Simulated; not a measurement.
Born–Oppenheimer molecular dynamics of H7N3Si (11 atoms, charge 0, multiplicity 1). It goes on from the last frame of an earlier run, with new velocities.

All numbers below come from RKS PBE-D4/6-31G* in the program.

```json
{"ensemble": "NVE (Milne-controlled integrator)", "time step": "1 fs", "steps asked": "100", "starting velocities drawn for": "300 K", "masses": "H 2.014 u", "seed": "346745"}
```

First frame:

```xyz
11
Properties=species:S:1:pos:R:3
Si -0.017 0.009 -0.064
H 0.059 -0.092 1.406
N 1.662 0.134 -0.482
H 2.405 -0.325 0.039
H 2.062 0.331 -1.363
N -0.763 1.366 -0.753
H -1.735 1.427 -0.464
H -0.239 2.229 -0.688
N -1.040 -1.301 -0.641
H -0.898 -2.253 -0.183
H -1.011 -1.422 -1.662
```

**Question.** What does the run give?

**Answer.** The run went to its last step.

```json
{
  "steps done": "100",
  "time covered": "100 fs",
  "mean temperature over the second half": "232 K",
  "spread of the potential energy over the second half": "4.1 meV per atom",
  "mean potential energy of the second half above the start": "7.2 meV per atom"
}
```

The conserved energy stayed within 0.082 meV per atom of its start (net change -0.012 meV per atom), so the integration is sound. A run of 0.1 ps of so small a system gives no equilibrium averages.

**Question.** What happens to the structure?

**Answer.** The same pairs are bonded in the first frame and the last. Pairs count as bonded within 1.25 times the sum of covalent radii (0.12 Å more for H–H). Another seed would give other details.

**Question.** How do temperature and energy run in time?

**Answer.** 
| time (fs) | T (K) | potential energy less start (eV) | conserved less start (meV/atom) |
| --- | --- | --- | --- |
| 0 | 300 | 0.000 | 0.00 |
| 5 | 310 | -0.011 | -0.02 |
| 10 | 293 | 0.008 | -0.01 |
| 15 | 280 | 0.023 | -0.03 |
| 20 | 272 | 0.032 | -0.01 |
| 25 | 184 | 0.135 | -0.01 |
| 30 | 232 | 0.079 | -0.03 |
| 35 | 191 | 0.127 | -0.01 |
| 40 | 251 | 0.057 | -0.01 |
| 45 | 330 | -0.036 | -0.03 |
| 50 | 258 | 0.049 | -0.01 |
| 55 | 199 | 0.117 | -0.02 |
| 60 | 225 | 0.087 | -0.02 |
| 65 | 251 | 0.056 | -0.01 |
| 70 | 214 | 0.100 | -0.01 |
| 75 | 180 | 0.139 | -0.02 |
| 80 | 147 | 0.178 | -0.01 |
| 85 | 284 | 0.019 | 0.00 |
| 90 | 288 | 0.014 | 0.00 |
| 95 | 262 | 0.044 | -0.02 |
| 100 | 228 | 0.084 | -0.01 |

Run time: 4.5 min on 1 thread of Arm Neoverse V1, on a shared host, peak memory 0.11 GiB.
